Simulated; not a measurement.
Species: Cr+. Configuration: [Ar] 3d5.

Method: scalar-relativistic Kohn-Sham, PBE, spin-polarised, spherical densities, point nucleus; open shells are filled with parallel spins first; computed with a radial shooting solver on a logarithmic mesh with Libxc functionals.

Energy parts (hartree):
total: -1050.45620
kinetic: 1061.11501
electron-nucleus: -2501.59215
Hartree: 438.74333
exchange-correlation: -48.72239

Orbitals (lengths in bohr, moments of r in powers of bohr; r(max) is where P^2 peaks):
orbital  occ.  eigenvalue (hartree)       <r^4>   r(max)
1s down     1             -216.3384  0.00007590  0.04161
1s up       1             -216.3373  0.00007591  0.04161
2s up       1             -24.75030     0.01814   0.2435
2s down     1             -24.69112     0.01799   0.2433
2p up       3             -20.83252     0.01421   0.1978
2p down     3             -20.78752     0.01406   0.1976
3s up       1              -3.01610       1.457   0.7777
3s down     1              -2.85094       1.473   0.7778
3p up       3              -1.96881       2.186   0.7995
3p down     3              -1.80524       2.248   0.7999
3d up       5              -0.40153       18.73   0.8420

The highest occupied level is 3d up at -10.926 eV. For comparison, the ionisation energy in NIST's Atomic Spectra Database is 16.486 eV (measured). In exact Kohn-Sham theory the highest level is minus the ionisation energy, but local and semilocal functionals leave it too shallow, through self-interaction and a potential that decays too fast; potentials with the right tail come closer. Summed over all electrons, <r^2> = 22.17 bohr^2, which gives a Langevin (diamagnetic) susceptibility term of -17.6 x 10^-6 cm^3/mol. Spin moment in Bohr magnetons: 5.

The run behind this took 0.21 s (wall time) on one thread of Arm Neoverse N1. The host was shared with other jobs.
